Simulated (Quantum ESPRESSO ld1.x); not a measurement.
Task: Lr3+, configuration [Hg] 5f14 6p5 7s1 (not the ground configuration). All-electron calculation, scalar-relativistic Kohn-Sham, LDA (Slater exchange, VWN5 correlation), spin-unpolarised, spherical densities, point nucleus. Program: ld1.x of Quantum ESPRESSO 7.5. Some entries of the table are withheld. Estimate them.

orbital,occ.,eigenvalue (eV),<r> (bohr),<1/r> (bohr^-1)
1s,2,(1),(2),154.7
2s,2,-30210.2,0.04778,36.44
2p,6,-23853.3,0.04635,27.98
3s,2,-7912.58,0.1239,13.21
3p,6,-6194.70,0.1312,10.89
3d,10,-4977.96,0.1202,9.951
4s,2,-2164.62,0.2655,5.786
4p,6,-1607.42,0.2919,4.885
4d,10,-1144.01,0.3014,4.400
4f,14,-684.119,0.2898,4.059
5s,2,-531.030,0.5339,2.700
5p,6,-350.309,0.6103,2.263
5d,10,-189.101,0.7020,1.905
6s,2,-102.242,1.162,1.149
6p,5,-59.9416,(3),0.8822
5f,14,-42.7487,0.9715,1.361
7s,1,(4),2.728,0.4635
6d,0,-26.8544,2.157,0.5820
7p,0,-19.2552,3.471,0.3631
6f,0,-10.1453,4.414,0.2742

Result: 
(1) 1s eigenvalue (eV): -154270
(2) 1s <r> (bohr): 0.01138
(3) 6p <r> (bohr): 1.465
(4) 7s eigenvalue (eV): -27.9368

Timing: the run behind this took 0.9 s on one thread (processor not recorded).
